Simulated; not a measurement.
Molecule: sum formula H4SiO4, net charge 0, singlet state. 
Structure (B3LYP-D3(BJ)/def2-TZVP minimum search):
SMILES: O[Si](O)(O)O
```xyz
9

O      0.7087     1.1979    -0.8589
Si     0.0000     0.0000     0.0000
O     -1.0360     0.7249     1.0373
O     -0.6792    -1.0119    -1.0906
O      1.0065    -0.9109     0.9122
H      0.9116     2.0123    -0.3920
H     -1.3277     0.2134     1.7961
H     -1.0750    -0.6154    -1.8708
H      1.4911    -1.6103     0.4667
```

CCSD(T) with the program in growing basis sets, 32 correlated electrons. Valence correlation only, unless marked. Open shells are spin-unrestricted. Spin-orbit coupling is left out. Non-relativistic. Costs are ratios of core time to the smallest set, on shared machines of one kind, and rough; they hold the program's checks for lower states.

| basis | functions | cost over smallest | E(corr) (Eh) | electronic atomisation energy (kcal/mol) |
|---|---|---|---|---|
| cc-pV(D+d)Z | 99 | 1× | -0.8779 | 797.8 |
| cc-pV(T+d)Z | 215 | 9× | -1.1269 | 873.3 |

Formally CCSD grows as o²v⁴ and (T) as o³v⁴; with o = 16 and v going from 74 to 190 both grow 43-fold in the last step, while integrals and the mean field grow more slowly. That step adds 249.0 mEh of correlation energy and 75.5 kcal/mol to the atomisation energy.
